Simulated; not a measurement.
Isolated molecules relaxed with PBE0-D4/def2-TZVP; ΔE leaves out vibrations. CCSD(T)/CBS is the MP2 limit (def2-TZVPP, def2-QZVPP) plus CCSD(T) − MP2 in def2-TZVPP, frozen cores. This one scheme is used for every species. Functionals use def2-TZVPP. One conformer a species, not always the lowest.

Reaction (cleavage of the Si–Si bond): `N[SiH](O)[Si](N)(Cl)Cl` + `C=N` → `C=N[SiH](N)O` + `N[SiH](Cl)Cl`

`N[SiH](O)[Si](N)(Cl)Cl`:

Cartesian coordinates in Å:
```
N 0.157 1.328 1.403
Si -0.525 1.114 -0.156
O -0.043 2.122 -1.367
Si 0.103 -1.073 -0.674
N -0.418 -2.185 0.493
Cl 2.186 -0.936 -0.836
Cl -0.524 -1.778 -2.496
H -0.156 2.073 2.005
H 1.128 1.113 1.567
H -1.981 1.343 -0.028
H 0.835 1.988 -1.730
H -0.363 -3.181 0.352
H -0.399 -1.927 1.466
```

`C=N`:

Cartesian coordinates in Å:
```
C -0.253 -0.193 -0.225
N 0.754 -0.133 0.530
H -0.874 0.663 -0.512
H -0.546 -1.162 -0.635
H 0.919 0.825 0.843
```

`C=N[SiH](N)O`:

```xyz
11

C    -0.692    1.586    1.215
N    -0.463    1.237    0.028
Si    0.512   -0.118   -0.444
N    -0.319   -1.277   -1.386
O     1.057   -0.826    0.940
H    -0.291    1.064    2.096
H    -1.325    2.457    1.422
H     1.604    0.410   -1.296
H    -0.372   -1.141   -2.383
H    -1.166   -1.700   -1.039
H     1.457   -1.692    0.846
```

`N[SiH](Cl)Cl`:

```xyz
7

N     0.127   -1.102   -0.090
Si   -0.254    0.539    0.067
Cl    0.069    1.060    2.014
Cl    0.874    1.810   -1.090
H     0.952   -1.481    0.346
H    -0.112   -1.597   -0.935
H    -1.658    0.770   -0.312
```

(1) Is it downhill or uphill in electronic energy at CCSD(T)/CBS, and by how much? (Best estimate.)

(2) What do these levels give: r2SCAN-D4, ωB97X-V, ωB97M-V, PBE0, HF/def2-TZVPP, CCSD/def2-TZVPP? (Estimate.)

Largest T1 diagnostic among the species: 0.012.

Results:

(1) Computed: Downhill: ΔE = -13.9 kcal/mol.

(2) Computed: r2SCAN-D4 -13.0, ωB97X-V -13.2, ωB97M-V -14.5, PBE0 -12.1, HF/def2-TZVPP -20.2, CCSD/def2-TZVPP -14.9 kcal/mol.

In def2-TZVPP, CCSD(T) changes the Hartree–Fock value by +6.1 kcal/mol (the triples alone add +0.9 kcal/mol) and MP2 changes it by +4.6 kcal/mol. The D4 term adds +2.6 kcal/mol with B3LYP and +1.6 kcal/mol with PBE0; it sums over pairs of atoms, weighted by their polarisabilities, and B3LYP, whose exchange is more repulsive, gets the larger term. From PBE to PBE0 (25 % exact exchange), in def2-TZVPP and without D4, ΔE moves by −2.1 kcal/mol.

B3LYP here is the variant with VWN-RPA as its local correlation; programs differ in this.

Wall-clock times of runs on species here (5 to 13 atoms): PBE0-D4/def2-TZVPP single point (4 runs), 0.8 to 11 s each on 2 to 4 threads, plus one NVIDIA H100 GPU for one of the runs; B97M-V/def2-TZVPP single point (2 runs), 3.2 to 6.5 s each on 2 threads; wB97M-V/def2-TZVPP single point (4 runs), 3.5 to 9 s each on 2 to 4 threads, plus one NVIDIA H100 GPU for one of the runs; MP2/def2-QZVPP single point (3 runs), 9.5 to 21 s each on 2 to 4 threads, plus one NVIDIA H100 GPU for one of the runs; CCSD(T)/def2-QZVPP single point, 21 s on 2 threads; PBE0-D4/def2-TZVP vibrational analysis (2 runs), 11 to 90 s each on 2 threads. They ran on AMD EPYC 7R13 or Intel Xeon Platinum 8259CL (where recorded). Some hosts and some GPUs were shared with other jobs. The program was a development build.
